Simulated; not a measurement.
Results of a calculation; reference values are marked as such.
Md+, 100 electrons, occupied as [Rn] 5f13 7s1. Code: a radial shooting solver on a logarithmic mesh with Libxc functionals. Model: Dirac Kohn-Sham, PBE, spin-unpolarised, spherical densities, finite nucleus; open shells fill j = l - 1/2 first; Fermi nuclear charge, rms radius 5.89 fm (estimated from 0.836 A^(1/3) + 0.57 fm).

Normalised radial functions P(r) = r R(r) (large component), r in bohr:

```
   r/bohr * 6s1/2, o 6p1/2, + 6p3/2 (the largest magnitude, 1.07, reaches the edge; | marks zero, & curves that meet)
 0.001317                             +o *
 0.001546                             +o *
 0.001828                             +o *
 0.002146                             +o *
 0.002518                             +o  *
 0.002979                             +o  *
 0.003496                             +o  *
 0.004135                             + o *
 0.004852                             |+o *
 0.005694                             |+o *
 0.006736                             |+ &
 0.007905                             |+ &
 0.009276                             | &o
  0.01097                             |*+ o
  0.01288                             *  +o
  0.01511                            *|  + o
  0.01788                          *  |   +o
  0.02098                         *   |   +o
  0.02462                        *    |   +o
  0.02912                       *     |   &
  0.03417                        *    |  o+
   0.0401                         *   |o +
  0.04744                           *o| +
  0.05567                          o  &
  0.06533                        o  + |   *
  0.07728                      o  +   |     *
  0.09069                      o+     |       *
   0.1073                       +o    |      *
   0.1259                         +  o|  *
   0.1477                           *+|  o
   0.1748                      *      |  +   o
   0.2051                  *          |      + o
   0.2407                   *         |       &
   0.2847                         *   |  o  +
   0.3341                         o   | +  *
   0.3921                  o     +    |           *
   0.4638               o   +         |              *
   0.5443                 +o          |          *
   0.6387                    +     o  |*
   0.7556                  *         +|      o
   0.8867       *                     |       +        o
    1.041  *                          |               +       o
    1.231  *                          |                    +    o
    1.444       *                     |                      &
    1.695             *               |                  o +
    2.005                   *         |            o   +
    2.353                        *    |       o    +
    2.784                           * |   o   +
    3.267                            *| o  +
    3.833                             *o+
    4.535                             &+
    5.321                             &
    6.245                             &
    7.387                             &
    8.669                             &
    10.17                             &
    12.03                             &
    14.12                             &
```

6s1/2: eigenvalue -68.208 eV, 5 radial nodes at r = 0.0129, 0.0543, 0.140, 0.306, 0.651 bohr, <r> = 1.23 bohr, 90 % of the charge inside 1.76 bohr. 6p1/2: eigenvalue -44.349 eV, 4 radial nodes at r = 0.0443, 0.132, 0.305, 0.675 bohr, <r> = 1.37 bohr, 90 % of the charge inside 1.99 bohr. 6p3/2: eigenvalue -28.821 eV, 4 radial nodes at r = 0.0554, 0.155, 0.350, 0.776 bohr, <r> = 1.67 bohr, 90 % of the charge inside 2.44 bohr.

Timing: the run behind this took 0.31 s of wall time on one thread of Arm Neoverse N1. The host was shared with other jobs.
